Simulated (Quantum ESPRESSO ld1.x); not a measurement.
Values are calculated unless marked as measured or tabulated.
Am, 95 electrons, occupied as [Rn] 5f2 6d3 7s2 7p2 (not the ground configuration).

Level of theory: scalar-relativistic Kohn-Sham, LDA (Slater exchange, Perdew-Wang correlation), spin-polarised, spherical densities, point nucleus; open shells are filled with parallel spins first (ld1.x of Quantum ESPRESSO 7.5).

Energy parts (hartree):
| part | energy |
|---|---|
| total | -30373.665 |
| kinetic | 36291.131 |
| electron-nucleus | -77331.567 |
| Hartree | 11150.831 |
| exchange-correlation | -484.059 |

Orbitals (lengths in bohr, moments of r in powers of bohr; r(max) is where P^2 peaks; r(90%) holds 90 % of the orbital's charge):
orbital  occ.  eigenvalue (hartree)  r(max)  r(90%)      <r>
1s up       1            -4615.7238  0.0076  0.0242  0.01299
1s down     1            -4615.7234  0.0076  0.0242  0.01299
2s up       1             -874.7366   0.046  0.0854  0.05455
2s down     1             -874.7328   0.046  0.0854  0.05455
2p up       3             -717.9558   0.040  0.0841  0.05133
2p down     3             -717.9523   0.040  0.0841  0.05133
3s up       1             -224.0652   0.130   0.207   0.1409
3s down     1             -224.0532   0.130   0.207   0.1409
3p up       3             -180.9246   0.134   0.218   0.1459
3p down     3             -180.9120   0.134   0.218   0.1459
3d up       5             -145.4831   0.110   0.206   0.1329
3d down     5             -145.4720   0.110   0.206   0.1329
4s up       1              -59.0305   0.289   0.435   0.3039
4s down     1              -59.0198   0.289   0.435   0.3039
4p up       3              -44.9629   0.310   0.475   0.3290
4p down     3              -44.9527   0.310   0.475   0.3290
4d up       5              -31.5075   0.313   0.503   0.3407
4d down     5              -31.4961   0.313   0.503   0.3406
4f up       7              -17.4783   0.271   0.515   0.3337
4f down     7              -17.4638   0.271   0.515   0.3336
5s up       1              -14.2231   0.593   0.879   0.6238
5s down     1              -14.1807   0.593   0.878   0.6233
5p up       3               -9.7657   0.664   0.996   0.7022
5p down     3               -9.7151   0.664   0.995   0.7015
5d up       5               -5.2446   0.742    1.17   0.8103
5d down     5               -5.1863   0.742    1.17   0.8090
5f up       2               -1.0392   0.907    1.69    1.102
5f down     0               -0.9695   0.907    1.68    1.098
6s up       1               -2.7019    1.23    1.84    1.309
6s down     1               -2.6267    1.22    1.84    1.307
6p up       3               -1.5030    1.44    2.24    1.573
6p down     3               -1.4240    1.43    2.24    1.571
6d up       3               -0.3933    1.89    3.31    2.232
6d down     0               -0.3167    1.89    3.39    2.265
7s up       1               -0.3432    2.78    4.49    3.123
7s down     1               -0.2811    2.82    4.65    3.212
7p up       2               -0.1279    3.71    6.32    4.311
7p down     0               -0.0857    3.86    6.98    4.674

The highest occupied level is 7p up at -3.479 eV. The configuration is held as typed, so some empty levels lie below it. The density falls to 0.001 e/bohr^3 at r = 5.54 bohr.

Cost: the run behind this took 2.1 s on one thread (processor not recorded).
